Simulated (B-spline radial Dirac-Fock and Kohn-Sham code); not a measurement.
# Diagram lines of Th⁴⁴⁺

System: Th⁴⁴⁺, [Kr] 4d10.

Input file task.json (cfg lists n, l and occupation; rrms is the nuclear radius in fm):

```json
{"items": [{
  "Z": 90,
  "q": 44,
  "cfg": [[1, 0, 2], [2, 0, 2], [2, 1, 6], [3, 0, 2], [3, 1, 6], [3, 2, 10], [4, 0, 2], [4, 1, 6], [4, 2, 10]],
  "A": 232,
  "rrms": 5.7848,
  "do": ["binding"]
}]}
```

Run with: `python xray_run.py task.json out`

Level of theory: relaxed Dirac-Fock hole states (ΔSCF) with Breit and QED corrections and a finite nucleus; an atomic code on a B-spline grid. A line energy is the difference of two single-hole energies; the list is a selection of electric-dipole transitions between resolved j subshells. The model has no electron correlation.

```
 line  energy (keV)  wavelength (Å)
 Kβ2'       108.949         0.11380
Kβ2''       108.704         0.11406
  Kβ1       105.628         0.11738
  Kβ3       104.830         0.11827
  Kα1        93.340         0.13283
  Kα2        89.948         0.13784
  Lγ3        19.787         0.62660
  Lγ2        19.542         0.63445
  Lγ1        19.253         0.64396
  Lγ5        18.597         0.66669
  Lβ3        16.465         0.75300
  Lβ1        16.228         0.76403
  Lβ2        15.911         0.77925
 Lβ15        15.862         0.78164
  Lβ4        15.668         0.79134
  Lβ6        15.206         0.81538
   Lη        14.531         0.85322
  Lα1        12.998         0.95389
  Lα2        12.836         0.96589
   Lℓ        11.140          1.1130
```

Values without a named source are computed, but for edge energies of neutral atoms, which are taken from tables.
